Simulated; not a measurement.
Species: Cf87+. Configuration: [Ne] 3s1.

Method: scalar-relativistic Kohn-Sham, PBE, spin-polarised, spherical densities, point nucleus; open shells are filled with parallel spins first (spin-orbit coupling, left out, can overturn this in heavy ions); computed with a radial shooting solver on a logarithmic mesh with Libxc functionals.

Energy parts (eV):
| part | energy |
|---|---|
| total | -586342.19 |
| kinetic | 763800.00 |
| electron-nucleus | -1378761.90 |
| Hartree | 34258.49 |
| exchange-correlation | -5638.78 |

Orbitals (lengths in bohr, moments of r in powers of bohr; r(90%) holds 90 % of the orbital's charge):
\begin{tabular}{lrrrrr}
orbital & occ. & eigenvalue (eV) & r(90%) & <r^4> & <r^2> \\ \hline
1s up & 1 & -145137.0 & 0.0231 & 1.372e-07 & 0.0002165 \\
1s down & 1 & -145129.6 & 0.0231 & 1.372e-07 & 0.0002165 \\
2s up & 1 & -34853.69 & 0.0802 & 0.00001723 & 0.003136 \\
2s down & 1 & -34845.84 & 0.0802 & 0.00001721 & 0.003135 \\
2p up & 3 & -29915.16 & 0.0793 & 0.00001646 & 0.002885 \\
2p down & 3 & -29907.75 & 0.0793 & 0.00001643 & 0.002883 \\
3s up & 1 & -14276.89 & 0.182 & 0.0004676 & 0.01781 \\
3s down & 0 & -14243.67 & 0.182 & 0.0004665 & 0.01779 \\
\end{tabular}

The highest occupied level is 3s up at -14276.9 eV. For comparison, the ionisation energy in NIST's Atomic Spectra Database is 14280 eV (theoretical). In exact Kohn-Sham theory the highest level is minus the ionisation energy, but local and semilocal functionals leave it too shallow, through self-interaction and a potential that decays too fast; potentials with the right tail come closer. Spin moment in Bohr magnetons: 1. Summed over all electrons, <r^2> = 0.04182 bohr^2, which gives a Langevin (diamagnetic) susceptibility term of -0.0331 x 10^-6 cm^3/mol. The density falls to 0.001 e/bohr^3 at r = 0.37 bohr.

Run time: the calculation behind this took 0.11 s (wall time) on one thread (processor not recorded).
